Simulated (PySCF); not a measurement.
Match the calculated data to a structure.

All candidates are C4H15NOSi3.

- Rotational structure: rotational constants A, B, C: 1.438, 0.465, 0.400 GHz [GFN2-xTB]
- 13C NMR: chemical shifts (computed TMS as zero) by class: 137.4 (1 C), 126.1 (1 C), 71.6 (1 C), 15.7 (1 C) ppm [GIAO PBE0/pcSseg-1]
- NMR, other nuclei: isotropic shieldings of nuclei other than C and H, by class: 237 (1 N), 335 (1 O), 388 (1 Si), 397 (2 Si) ppm [GIAO PBE0/pcSseg-1]
- 1H NMR: chemical shifts (computed TMS as zero) by class: 6.43 (1 H), 4.95 (3 H), 4.81 (6 H), 4.32 (2 H), 1.73 (3 H) ppm [GIAO PBE0/pcSseg-1]
- Dipole: 1.05 D [PBE0/pcSseg-1]

The electronic properties come from PySCF, for the isolated species, density fitting. Levels stand in brackets. The structure is a single GFN2-xTB conformer in the gas phase; no vibrational or solvent corrections. GFN2-xTB frequencies show an imaginary mode (38i cm⁻¹), so this geometry is no minimum at that level. Each NMR value is the plain mean over a class of atoms that symmetry, rotation or inversion makes alike.

Problem. Which candidate is it?
A. `CO[C@@H]1[SiH2]C[SiH2]C[Si@H]1N`
B. `N[SiH2][SiH2]O[C@H]1CC[SiH2]C1`
C. `C/C(=C\N([SiH3])[SiH3])CO[SiH3]`
D. `CCO[SiH2]N([SiH3])[SiH]1CC1`
E. `[SiH3][SiH2]O[SiH2]N1CCCC1`

Solution. C. It is `C/C(=C\N([SiH3])[SiH3])CO[SiH3]`. Numbering: `[CH3:1]/[C:2](=[CH:3]\[N:4]([SiH3:5])[SiH3:6])[CH2:7][O:8][SiH3:9]`. Its formula, C4H15NOSi3, gives 1 degree of unsaturation: 0 rings and 1 π bond in the structure found. 4 carbons fall into 4 classes; from least to most shielded: vinylic carbon bearing nitrogen [C3] (137.4 ppm), fully substituted alkene carbon [C2] (126.1 ppm), sp3 carbon bound to oxygen [C7] (71.6 ppm), allylic carbon [C1] (15.7 ppm). Hydrogen classes from least to most shielded: 1 H on a vinylic carbon bearing nitrogen, C3 (6.43 ppm), 3 H on an oxygen-bound silicon, Si9 (4.95 ppm), 6 H on 2 SiH3 silicons, Si5/Si6 (4.81 ppm, a mean of values up to 0.7 ppm apart in this geometry), 2 H on an sp3 carbon bound to oxygen, C7 (4.32 ppm), 3 H on an allylic carbon, C1 (1.73 ppm, a mean of values up to 1.0 ppm apart in this geometry). The other shieldings belong to: 237 ppm, nitrogen bridging silicon atoms [N4]; 335 ppm, silyl ether oxygen [O8]; 388 ppm, oxygen-bound silicon [Si9]; 397 ppm, SiH3 silicon [Si5/Si6]. The optimised geometry has point group C1 and is an asymmetric top.

The others, at the same levels:
- `CO[C@@H]1[SiH2]C[SiH2]C[Si@H]1N` fails: its computed 13C shifts are 68.9 (1 C), 63.4 (1 C), -2.2 (1 C), -10.5 (1 C) ppm, 1H shifts are 5.21 (1 H), 5.04 (1 H), 4.63 (1 H), 4.32 (1 H), 4.23 (1 H), 3.56 (3 H), 3.03 (1 H), 0.41 (2 H), 0.00 (1 H), -0.02 (1 H), -0.23 (1 H), -0.37 (1 H) ppm and rotational constant A is 1.250 GHz (against 1.438 GHz).
- `CCO[SiH2]N([SiH3])[SiH]1CC1` fails: it has 3 carbon classes against 4; its computed 13C shifts are 62.8 (1 C), 21.1 (1 C), -1.4 (2 C) ppm, 1H shifts are 5.15 (2 H), 4.77 (3 H), 4.22 (2 H), 4.12 (1 H), 1.39 (3 H), 0.77 (2 H), 0.37 (2 H) ppm and rotational constant A is 1.893 GHz (against 1.438 GHz).
- `[SiH3][SiH2]O[SiH2]N1CCCC1` fails: it has 2 carbon classes against 4; its computed 13C shifts are 47.4 (2 C), 29.0 (2 C) ppm, 1H shifts are 5.69 (2 H), 5.06 (2 H), 3.44 (3 H), 3.06 (4 H), 1.81 (4 H) ppm and smallest rotational constant is 0.511 GHz (against 0.400 GHz).
- `N[SiH2][SiH2]O[C@H]1CC[SiH2]C1` fails: its computed 13C shifts are 81.3 (1 C), 39.8 (1 C), 16.9 (1 C), 5.7 (1 C) ppm, 1H shifts are 5.33 (1 H), 5.25 (1 H), 5.18 (1 H), 5.00 (1 H), 4.33 (1 H), 4.27 (1 H), 3.87 (1 H), 2.22 (1 H), 1.45 (1 H), 1.35 (1 H), 0.97 (1 H), 0.78 (1 H), 0.71 (1 H), -0.44 (2 H) ppm and rotational constant A is 3.204 GHz (against 1.438 GHz).

Each candidate is one conformer, not necessarily the lowest. The conformers computed, where there is a choice (atom-mapped SMILES and torsion angles):
- `[CH3:1]/[C:2](=[CH:3]\[N:4]([SiH3:5])[SiH3:6])[CH2:7][O:8][SiH3:9]`: C2–C3–N4–Si5 -48°, C1–C2–C7–O8 -175°, C2–C7–O8–Si9 -133°
- `[CH3:1][CH2:2][O:3][SiH2:4][N:5]([SiH3:6])[SiH:7]1[CH2:8][CH2:9]1`: C1–C2–O3–Si4 59°, C2–O3–Si4–N5 172°, O3–Si4–N5–Si6 -7°, Si4–N5–Si7–C8 119°

The conformers of `CO[C@@H]1[SiH2]C[SiH2]C[Si@H]1N`, `[SiH3][SiH2]O[SiH2]N1CCCC1` and `N[SiH2][SiH2]O[C@H]1CC[SiH2]C1` aren't listed.

Timing: 5 timed runs behind this (PBE0/pcSseg-1 NMR shielding; inputs of 24 atoms) took 61 s to 3.3 min of wall time each (median 2.4 min), on one thread of various Arm Neoverse and Intel Xeon processors. The hosts were shared with other jobs.
